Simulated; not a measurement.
Q: Coherent X-ray form factor from a spherical all-electron density. Calculated with a radial shooting solver on a logarithmic mesh with Libxc functionals: scalar-relativistic Kohn-Sham, r2SCAN, spin-polarised, spherical densities, finite nucleus; meta-GGA in the generalised Kohn-Sham scheme; Fermi nuclear charge, rms radius of each element as measured or else 0.836 A^(1/3) + 0.57 fm.

sin(theta)/lambda (1/angstrom),f0 (electrons)
0.05,47.938
0.1,47.752
0.15,47.445
0.2,47.020
0.25,46.482
0.3,45.838
0.4,44.261
0.5,42.357
0.6,40.207
0.8,35.502
1,30.772
1.25,25.529
1.5,21.432
2,16.410

The species is in the configuration that NIST lists as its ground one. Which atom or ion scatters so?

A: The radon ion Rn38+, [Kr] 4d10 4f2. Extrapolating in s^2 from the first two rows gives f0(0) = 48.0, near the electron count 48; among species with that count, the fall with angle is slower the higher Z, and the table is that of Z = 86; from so few rows the species is fixed only to a neighbour or two.

The run behind this took 0.15 s on one thread (processor not recorded).
